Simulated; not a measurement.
**Reading a saddle point**

A first-order saddle point of BH5SO2, closed shell, PBE0-D4/def2-TZVP, with one imaginary mode of 1020i cm⁻¹:

```
9
angstrom
B -0.1239 -0.3749 0.1186
S 0.8932 1.4186 -0.6122
O -1.3871 -0.0924 0.5781
O 0.1094 -1.4236 -0.7464
H 0.9490 0.3880 0.7180
H 0.6490 -0.4325 1.2316
H 0.0364 2.2191 0.0395
H -2.0496 -0.3212 -0.0791
H 0.9237 -1.3811 -1.2479
```

Program: an electronic-structure code. Basis: def2-TZVPP and def2-QZVPP. Cores are frozen in the correlated methods. Extrapolation: Hartree–Fock as exp(−7.88 √X), correlation as X^−2.97.

Question: Which contacts change along the imaginary mode, and what lies on either side? (A judgement: the text doesn't fix the answer.)

Answer: By the calculation: The step is BH₃SO₂ ([OH][B]([OH])[SH]) + H₂ → BH₃O₂ ([OH][BH][OH]) + H₂S, with the molecules in contact on both sides. Shortening one way: B1–H6, S2–H5; lengthening the same way: B1–S2, H5–H6.
```csv
pair,one side (Å),saddle (Å),other side (Å)
B1–H6,3.94,1.36,1.20
S2–H5,3.34,1.68,1.34
B1–S2,1.83,2.19,4.44
H5–H6,0.75,1.01,4.56
```

Question: Which side is lower, and how far does the saddle lie above each? (Judge from chemistry; the value comes from the calculation.)

Answer: The calculation gives: The side with B1–S2, H5–H6 short is lower by 0.297 eV; the saddle lies 2.181 eV above it and 1.884 eV above the other (CCSD(T) at an estimated basis limit (MP2 extrapolated from triple and quadruple zeta, plus CCSD(T) − MP2 in triple zeta); electronic energies).

T1 diagnostic: at most 0.013.

Labels in which every atom is bracketed show which atoms are joined, not bond orders.

For scale, one of the runs: CCSD(T)/def2-TZVPP, 205 basis functions, launched by `dft run in.yaml --threads 4 --pin off --events-out ev --progress --plain --max-ram 9574MiB`. Hardware: 4 CPU threads of an AMD EPYC, shared host. Wall time 77 s; peak host memory 2.8 GiB.
